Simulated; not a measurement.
A set of 12 reactions (group exchange), with CCSD(T)/CBS values in kJ/mol:

```json
{"reaction": "`C=C[SiH](O)Cl` + `C#CCCC` → `C=C[SiH](C)O` + `C#CCCCl`", "ΔE": "128.3"}
{"reaction": "`C[O][GeH2][Cl]` + `NCS` → `S[CH2][GeH2][Cl]` + `CON`", "ΔE": "172.8"}
{"reaction": "`C[CH](F)[ZnH]` + `CC1CO1` → `[ZnH][CH2]C1CO1` + `CCF`", "ΔE": "-35.2"}
{"reaction": "`C=Cc1ccco1` + `[AlH2][CH2][SiH3]` → `C=[CH][AlH][CH2][SiH3]` + `c1ccoc1`", "ΔE": "-11.5"}
{"reaction": "`CCB(C)[SiH3]` + `[CH3][Ge][NH2]` → `C[CH2][Ge][NH2]` + `CB(C)[SiH3]`", "ΔE": "0.7"}
{"reaction": "`[OH][Ti]([OH])([OH])[Br]` + `C#C` → `C#[C][Ti]([OH])([OH])[OH]` + HBr", "ΔE": "127.0"}
{"reaction": "`N[SiH]([SiH3])CCl` + `CCO` → `N[SiH2]CCl` + `CCO[SiH3]`", "ΔE": "-92.5"}
{"reaction": "`OB(O)[Te]C(F)(F)F` + `CCC(=O)O` → `CC[Te]B(O)O` + `O=C(O)C(F)(F)F`", "ΔE": "23.0"}
{"reaction": "`OC(O)=[Se]` + BH₃ → `BC(O)=[Se]` + H₂O", "ΔE": "-42.9"}
{"reaction": "`CNBB(O)S` + `[AlH3]` → `CN[BH][AlH2]` + `OBS`", "ΔE": "12.4"}
{"reaction": "`[SiH3]C[AsH][SiH3]` + `[NH2][GeH3]` → `[NH2][GeH2][CH2][SiH3]` + `[SiH3][AsH2]`", "ΔE": "-31.1"}
{"reaction": "`[NH2][GaH][SiH3]` + `CCl` → `[NH2][GaH][CH2]Cl` + SiH₄", "ΔE": "32.5"}
```

Calculated with an electronic-structure code (gas phase, PBE0-D4/def2-TZVP geometries, no zero-point term in ΔE). CCSD(T)/CBS is the MP2 limit (def2-TZVPP, def2-QZVPP) plus CCSD(T) − MP2 in def2-TZVPP, frozen cores. This one scheme is used for every species. DFT in def2-TZVPP. B3LYP here is the variant with VWN-RPA as its local correlation; programs differ in this. Elements past krypton have def2 core potentials. For As, Br, Ga, Ge, Se, Te, Ti outer-core shells are correlated without core-valence functions, which leaves a few kJ/mol of doubt a bond. Scalar relativity is left out up to krypton. Each species was taken in one conformer, which may not be the lowest. Close contacts that the SMILES don't draw, and that count in the energies: Se···B 2.31 Å in `BC(O)=[Se]`.

Q: Give the mean, mean absolute and largest difference (level minus CCSD(T)/CBS, kJ/mol) for: r2SCAN-D4, B3LYP-D4, PBE, PBE0, B3LYP, HF/def2-TZVPP, MP2/def2-TZVPP, SCS-MP2/def2-TZVPP, CCSD/def2-TZVPP, CCSD(T)/def2-TZVPP, MP2/def2-QZVPP, HF/CBS(def2), MP2/CBS(def2), CCSD/CBS(def2). (Best estimate.)

A: Computed: 
```json
{"level": "r2SCAN-D4", "mean": "3.1", "mean absolute": "3.7", "largest": "10.2"}
{"level": "B3LYP-D4", "mean": "3.0", "mean absolute": "4.3", "largest": "9.2"}
{"level": "PBE", "mean": "2.6", "mean absolute": "8.8", "largest": "21.6"}
{"level": "PBE0", "mean": "3.3", "mean absolute": "5.2", "largest": "14.9"}
{"level": "B3LYP", "mean": "3.2", "mean absolute": "5.2", "largest": "12.3"}
{"level": "HF/def2-TZVPP", "mean": "6.3", "mean absolute": "11.1", "largest": "65.5"}
{"level": "MP2/def2-TZVPP", "mean": "-0.4", "mean absolute": "4.2", "largest": "-8.1"}
{"level": "SCS-MP2/def2-TZVPP", "mean": "-0.2", "mean absolute": "4.9", "largest": "-12.8"}
{"level": "CCSD/def2-TZVPP", "mean": "0.1", "mean absolute": "2.8", "largest": "13.6"}
{"level": "CCSD(T)/def2-TZVPP", "mean": "-0.6", "mean absolute": "1.9", "largest": "-5.2"}
{"level": "MP2/def2-QZVPP", "mean": "0.0", "mean absolute": "4.5", "largest": "8.8"}
{"level": "HF/CBS(def2)", "mean": "6.4", "mean absolute": "11.7", "largest": "64.5"}
{"level": "MP2/CBS(def2)", "mean": "0.2", "mean absolute": "4.4", "largest": "8.2"}
{"level": "CCSD/CBS(def2)", "mean": "0.7", "mean absolute": "1.9", "largest": "8.4"}
```

The largest T1 diagnostic in the set is 0.024, for `C#[C][Ti]([OH])([OH])[OH]` (customary mark 0.02).

CCSD(T)/CBS is a level of theory with its own doubt, and the functionals carry their triple-zeta basis error, so these figures describe this set and don't rank the functionals.

Wall times of runs on species here (2 to 16 atoms): PBE0-D4/def2-TZVPP single point (48 runs), 0.2 to 32 s each on 2 to 8 threads, plus one NVIDIA H100 GPU for 4 of the runs; B3LYP-D4/def2-TZVPP single point (48 runs), 0.25 to 22 s each on 2 to 8 threads, plus one NVIDIA H100 GPU for 4 of the runs; CCSD(T)/def2-QZVPP single point (9 runs), 1.4 to 28 s each on 2 threads, plus one NVIDIA H100 GPU for 2 of the runs; MP2/def2-QZVPP single point (37 runs), 3.6 to 57 s each on 2 to 8 threads, plus one NVIDIA H100 GPU for 3 of the runs; CCSD(T)/def2-TZVPP single point (46 runs), 0.3 s to 16 min each on 2 to 8 threads, plus one NVIDIA H100 GPU for 5 of the runs; PBE0-D4/def2-TZVP vibrational analysis (38 runs), 0.8 s to 5.1 min each on 2 to 8 threads, plus one NVIDIA H100 GPU for one of the runs. They ran on various AMD EPYC, Arm Neoverse and Intel Xeon processors (where recorded). Some hosts and some GPUs were shared with other jobs. The program was a development build.
